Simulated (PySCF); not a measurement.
In(H)3(OMe2) (C2H9InO), SMILES COC.[InH3] (of its parts, which are bonded in the computed structure), neutral, multiplicity 1.

Coordinates come from a PBE-D3(BJ)/def2-SVP optimisation. The structure was generated by enumeration; whether it is a known compound was not checked. The def2 effective core potentials stand for the cores of In; spin–orbit coupling is left out.

All values below come from PBE-D3(BJ)/def2-SVP in PySCF.

Frequencies are harmonic and unscaled.

Task: List the normal modes with their intensities. (Estimate from the structure and the level; the computed values follow.)

Result: 
| mode | ν (cm⁻¹) | IR (km/mol) | moving atoms (share of kinetic energy) |
|---|---|---|---|
| 1 | 57 | 0.0 | H 88 %, C 12 % |
| 2 | 81 | 1.6 | H 50 %, O 26 %, C 18 % |
| 3 | 139 | 0.2 | C 47 %, H 33 %, O 17 % |
| 4 | 172 | 8.6 | C 28 %, O 25 %, H 25 %, In 22 % |
| 5 | 210 | 0.0 | H 98 % |
| 6 | 253 | 8.1 | H 74 %, O 19 % |
| 7 | 349 | 7.1 | H 94 % |
| 8 | 353 | 12.5 | H 85 %, O 13 % |
| 9 | 418 | 16.2 | H 38 %, C 34 %, O 27 % |
| 10 | 582 | 138.7 | H 99 % |
| 11 | 583 | 136.7 | H 99 % |
| 12 | 614 | 245.2 | H 97 % |
| 13 | 922 | 70.3 | C 55 %, O 26 %, H 19 % |
| 14 | 1086 | 31.5 | H 56 %, C 32 %, O 12 % |
| 15 | 1119 | 0.4 | H 81 %, C 19 % |
| 16 | 1156 | 3.2 | H 71 %, C 18 %, O 10 % |
| 17 | 1157 | 84.5 | O 42 %, C 33 %, H 26 % |
| 18 | 1223 | 2.4 | H 59 %, C 25 %, O 16 % |
| 19 | 1393 | 1.6 | H 90 % |
| 20 | 1405 | 2.2 | H 96 % |
| 21 | 1410 | 12.0 | H 94 % |
| 22 | 1417 | 18.0 | H 96 % |
| 23 | 1419 | 11.3 | H 92 % |
| 24 | 1442 | 3.7 | H 92 % |
| 25 | 1683 | 256.1 | H 99 % |
| 26 | 1699 | 65.1 | H 100 % |
| 27 | 1700 | 309.4 | H 99 % |
| 28 | 2930 | 32.6 | H 97 % |
| 29 | 2937 | 54.2 | H 97 % |
| 30 | 3009 | 58.7 | H 90 %, C 10 % |
| 31 | 3016 | 0.2 | H 90 %, C 10 % |
| 32 | 3092 | 2.7 | H 91 %, C 9 % |
| 33 | 3093 | 3.7 | H 91 %, C 9 % |
